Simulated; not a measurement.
Reactions of `ClB1[SiH2]S1`.

Program: an electronic-structure code. Geometries: PBE0-D4/def2-TZVP. ΔE: electronic, gas phase. CCSD(T)/CBS is the MP2 limit (def2-TZVPP, def2-QZVPP) plus CCSD(T) − MP2 in def2-TZVPP, frozen cores. This one scheme is used for every species, atoms too. Functionals use def2-TZVPP. No spin–orbit coupling; open shells (•) take unrestricted orbitals. Spin–orbit coupling would lower the free atoms: a little for B, Cl, S, Si. Each species was taken in one conformer, which may not be the lowest.

| reaction | CCSD(T)/CBS(def2) (kJ/mol) |
| --- | --- |
| `ClB1[SiH2]S1` → B• + Cl• + 2 H• + S• + Si• | ? |
| `ClB1[SiH2]S1` + NH₃ → `NB1[SiH2]S1` + HCl | -28 |
| `ClB1[SiH2]S1` + CH₄ → `CB1[SiH2]S1` + HCl | 73 |
| `ClB1[SiH2]S1` + H₂ → `B1[SiH2]S1` + HCl | 55 |

**Question.** Fill in the missing values. (Estimate.)

**Answer.** Computed: `ClB1[SiH2]S1` → B• + Cl• + 2 H• + S• + Si•: +1950.5 kJ/mol.

Largest T1 diagnostic: 0.017, for `B1[SiH2]S1`.

Wall times of runs on species here: PBE0-D4/def2-TZVP vibrational analysis (8 runs), 0.15 s to 8.1 min each. They ran on 2 to 4 threads of various AMD EPYC and Arm Neoverse processors (where recorded). Some shared hosts; development build.
